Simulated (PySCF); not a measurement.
A species of formula C7H11FO has this rotational fingerprint, computed with PySCF 2.14.0, PBE0-D3(BJ)/def2-SVP geometry optimisation, gas phase:

| Property | Result |
| --- | --- |
| Rotational constants | A = 2011, B = 1374, C = 987.2 MHz |
| Dipole components | \|μa\| = 2.47 D, \|μb\| = 1.31 D, \|μc\| = 0.96 D |
| Inertial defect | -107.20 u·Å² |
| κ | -0.24 |

Question: Which candidate fits, each taken in the one conformer that was computed?
A. `[O:1]=[C:2]([F:3])[CH:4]1[CH2:5][CH2:6][CH2:7][CH2:8][CH2:9]1` with O1–C2–C4–C5 135°, C2–C4–C5–C6 -72°, C4–C5–C6–C7 -56°, C5–C6–C7–C8 56°, C6–C7–C8–C9 -55°
B. `[CH3:1][C:2]1([CH3:3])[CH2:4][C@:5]1([CH3:6])[C:7](=[O:8])[F:9]` with C4–C5–C7–O8 -14°
C. `[CH3:1][CH2:2][C@@H:3]1[CH2:4][C:5](=[O:6])[CH2:7][C@H:8]1[F:9]` with C1–C2–C3–C4 -73°, C2–C3–C4–C5 -86°, C3–C4–C5–O6 161°, C4–C5–C7–C8 -6°, C5–C7–C8–F9 -88°
D. `[OH:1][CH2:2][C@@H:3]1[C@H:4]2[CH2:5][C@H:6]([CH2:7]2)[C@H:8]1[F:9]` with H–O1–C2–C3 53°, O1–C2–C3–C4 168°
E. `[CH:1]#[C:2][CH2:3][C@@:4]([CH3:5])([CH2:6][F:7])[O:8][CH3:9]` with C2–C3–C4–C5 -59°, C3–C4–C6–F7 48°, C3–C4–O8–C9 -67°
F. `[CH3:1][C@@H:2]1[CH2:3][C@H:4]2[O:5][C@H:6]2[C@H:7]1[CH2:8][F:9]` with C6–C7–C8–F9 -63°, C1–C2–C3–C4 -154°, C2–C3–C4–O5 -45°, C3–C4–O5–C6 99°, C4–O5–C6–C7 -99°

Answer: C. It is CC[C@@H]1CC(=O)C[C@H]1F, an asymmetric top, point group C1. The candidates at the same level (rigid rotor, commonest isotopes):

| SMILES | A (MHz) | B (MHz) | C (MHz) | μa (D) | μb (D) | μc (D) | Δ (u·Å²) | point group | rotor |
| --- | --- | --- | --- | --- | --- | --- | --- | --- | --- |
| C#CC[C@@](C)(CF)OC | 2254 | 1217 | 1065 | 0.01 | 0.37 | 0.50 | -165.03 | C1 | asymmetric top |
| CC[C@@H]1CC(=O)C[C@H]1F | 2011 | 1374 | 987.2 | 2.47 | 1.31 | 0.96 | -107.20 | C1 | asymmetric top |
| C[C@@H]1C[C@H]2O[C@H]2[C@H]1CF | 2170 | 1503 | 989.3 | 1.80 | 1.61 | 0.89 | -58.34 | C1 | asymmetric top |
| O=C(F)C1CCCCC1 | 2533 | 1368 | 1128 | 2.09 | 0.99 | 1.62 | -120.67 | C1 | asymmetric top |
| OC[C@@H]1[C@H]2C[C@H](C2)[C@H]1F | 2511 | 1468 | 1130 | 0.98 | 1.52 | 0.80 | -98.29 | C1 | asymmetric top |
| CC1(C)C[C@]1(C)C(=O)F | 2347 | 1405 | 1114 | 2.80 | 1.63 | 0.10 | -121.59 | C1 | asymmetric top |

`C[C@@H]1C[C@H]2O[C@H]2[C@H]1CF` has B 9 % too high; `OC[C@@H]1[C@H]2C[C@H](C2)[C@H]1F` has A 25 % too high; `CC1(C)C[C@]1(C)C(=O)F` has A 17 % too high; `C#CC[C@@](C)(CF)OC` has A 12 % too high; `O=C(F)C1CCCCC1` has A 26 % too high. No structure here is proved a minimum.

Timing: 6 timed runs behind this (PBE0-D3(BJ)/def2-SVP geometry optimisation; inputs of 20 atoms) took 71 s to 4.7 min of wall time each (median 1.8 min), on one thread of Arm Neoverse N1 or Arm Neoverse V2 (where recorded). Some hosts were shared, so the times are rough.
